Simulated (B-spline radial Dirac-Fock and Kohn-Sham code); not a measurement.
Model: Dirac-Fock densities. Program: an atomic code on a B-spline grid.

**Question.** This computed X-ray form factor belongs to an atom or ion in its tabulated ground configuration. Which?

```
sin θ/λ (Å⁻¹)     f₀
         0.15  6.996
          0.2  6.993
         0.35  6.978
         0.45  6.964
          1.2  6.750
          1.8  6.456
            2  6.337
            5  4.061
            6  3.372
```

**Answer.** Tl⁷⁴⁺, with 7 electrons in [He] 2s2 2p3. f₀ tends to the number of electrons as s goes to zero, which the first rows give only roughly, and the rate of fall reflects the nuclear charge, 81.

**Question.** This computed X-ray form factor belongs to an atom or ion in its tabulated ground configuration. Which?

```
sin θ/λ (Å⁻¹)      f₀
         0.07  35.928
         0.09  35.881
         0.11  35.822
         0.34  34.368
         0.53  32.266
         0.84  27.893
         1.06  24.683
         3.32   8.138
         5.24   4.764
```

**Answer.** Pt⁴²⁺, with 36 electrons in [Ar] 3d10 4s2 4p6. f₀ tends to the number of electrons as s goes to zero, which the first rows give only roughly, and the rate of fall reflects the nuclear charge, 78.

**Question.** This computed X-ray form factor belongs to an atom or ion in its tabulated ground configuration. Which?

| sin θ/λ (Å⁻¹) | f₀ |
| --- | --- |
| 0.05 | 13.998 |
| 0.15 | 13.986 |
| 0.25 | 13.961 |
| 0.5 | 13.846 |
| 0.9 | 13.512 |
| 1.1 | 13.283 |
| 1.8 | 12.235 |
| 2 | 11.887 |
| 5 | 7.141 |

**Answer.** Lr⁸⁹⁺, with 14 electrons in [Ne] 3s2 3p2. f₀ tends to the number of electrons as s goes to zero, which the first rows give only roughly, and the rate of fall reflects the nuclear charge, 103.
